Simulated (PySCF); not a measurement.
Species: Au(CO)(CN), C2AuNO (singlet state).
Geometry (PBE0-D3(BJ)/def2-SVP, Å), atoms numbered from 1 in this order:
```xyz
5
C2AuNO angstrom
Au     0.0234   -0.0118    0.0097
C      0.0411    0.0138    1.9553
O      0.0484    0.0174    3.0831
C     -0.0077   -0.0495   -1.9740
N     -0.0304   -0.0803   -3.1362
```

Computed, not measured: PBE0-D3(BJ)/def2-SVP geometry optimisation, gas phase, def2 core potentials past Kr in PySCF 2.14.0.

Question: Which atoms are bound to Au1, and at what distances?

Answer: 2 atoms: C2 1.946 Å, C4 1.984 Å. The nearest atom not counted as bound is O3, at 3.07 Å.

Question: What is the shape at Au1?

Answer: Linear: angle 179.5°. The Au–C distances aren't all alike: 1.946 to 1.984 Å.

Question: What are the other bond lengths?

Answer: C2–O3 1.128 Å; C4–N5 1.163 Å.

Question: Give some angles away from the centre.

Answer: Au1–C2–O3 179.4°, Au1–C4–N5 179.5°.

Question: What are the rotational constants (commonest isotopes, rigid rotor)?

Answer: B = 1322 MHz (linear).

Point group: C∞v (tolerance 0.08 Å). Charge 0, singlet. Whether it is a minimum is left open (no frequencies).

Run time: the PBE0-D3(BJ)/def2-SVP geometry optimisation behind this (5 atoms in its input) took 47 s of wall time on one thread of AMD EPYC 7R43, with a peak memory of 0.35 GiB. The host was shared with other jobs.
